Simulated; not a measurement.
Q: Isoelectronic series with 14 electrons, all held in the configuration [Ne] 3s2 3p2, which need not be the ground one along the series. Calculated with a radial shooting solver on a logarithmic mesh with Libxc functionals: scalar-relativistic Kohn-Sham, PBE, spin-polarised, spherical densities, finite nucleus; open shells are filled with parallel spins first (spin-orbit coupling, left out, can overturn this in heavy ions); Fermi nuclear charge, rms radius of each element as measured or else 0.836 A^(1/3) + 0.57 fm. Total energies (hartree) and mean radii <r> (bohr) (* marks an orbital that is empty in some or all of the ions):

ion     E (hartree)  3p down*   3p up  3s down    3s up  2p down
Cf84+   -22953.0442    0.1287  0.1286   0.1260   0.1260  0.04868
Fm86+   -24092.1634    0.1255  0.1254   0.1223   0.1222  0.04746
No88+   -25274.3551    0.1224  0.1223   0.1186   0.1186  0.04629
Sg92+   -27775.6002    0.1166  0.1165   0.1117   0.1117  0.04407
Hs94+   -29100.5206    0.1138  0.1137   0.1084   0.1083  0.04302
Ds96+   -30476.5231    0.1111  0.1111   0.1051   0.1051  0.04200
Cn98+   -31910.0479    0.1086  0.1085   0.1020   0.1020  0.04102
Fl100+  -33402.9424    0.1061  0.1061  0.09888  0.09887  0.04007

Estimate the row of Rf90+.

A: E (hartree) -26501.0344; 3p down* 0.1194; 3p up 0.1193; 3s down 0.1151; 3s up 0.1151; 2p down 0.04516.

Time and hardware: 9 timed runs behind this took 0.12 to 3.7 s of wall time each (median 0.13 s), on one thread of Intel Xeon Platinum 8375C. The hosts were shared with other jobs, which can slow a run.
